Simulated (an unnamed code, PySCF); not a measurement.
System: N$_{4}$H (charge +1, singlet). It need not be the lowest isomer of its formula. 
Geometry from a B3LYP-D3(BJ)/def2-TZVP (unnamed code) optimisation:
SMILES: N#N.N#[NH+]
```xyz
5

N      0.0000     0.0000    -2.3701
N      0.0000     0.0000    -1.2824
H      0.0000     0.0000     0.0000
N      0.0000     0.0000     1.2824
N      0.0000     0.0000     2.3701
```
Charge +1, spin multiplicity 1.

Total electronic energies in hartree. Cores are frozen in the correlated levels unless marked. Spin-orbit coupling is left out. Non-relativistic. CBS marks a two-point X^-3 extrapolation of the correlation energy; Hartree-Fock from the larger set. The bracket is a focal-point correction in the basis named.

| level | program | energy (Eh) |
|---|---|---|
| HF/aug-cc-pVDZ | unnamed code | -218.12945 |
| HF-D3(BJ)/def2-TZVPD | PySCF + dftd3 | -218.20862 |
| RI-HF/aug-cc-pVTZ | unnamed code | -218.18238 |
| SVWN5/def2-TZVPD | unnamed code | -217.61545 |
| BLYP-D4/def2-TZVPD | unnamed code + dftd4 | -219.35243 |
| r2SCAN-D3(BJ)/def2-TZVPD | unnamed code + dftd3 | -219.25296 |
| PBE0/def2-TZVPD | unnamed code | -219.12108 |
| TPSSh-D3(BJ)/def2-TZVPD | PySCF + dftd3 | -219.37980 |
| HSE06/def2-TZVPD | unnamed code | -219.11091 |
| B2GP-PLYP-D4/def2-TZVPD | unnamed code + dftd4 | -219.18593 |
| RI-MP2/aug-cc-pVQZ | unnamed code | -219.00745 |
| RI-MP2/CBS(cc-pVTZ,cc-pVQZ) | unnamed code | -219.0377 |
| SCS-MP2/STO-3G | unnamed code | -215.57524 |
| CCSD(T)/aug-cc-pVTZ | unnamed code | -218.98521 |
| RI-MP2/CBS(aug-cc-pVTZ,aug-cc-pVQZ)+[CCSD(T)-MP2]/aug-cc-pVTZ | unnamed code | -219.0747 |

Totals of different functionals don't rank their quality; only differences between species are comparable.
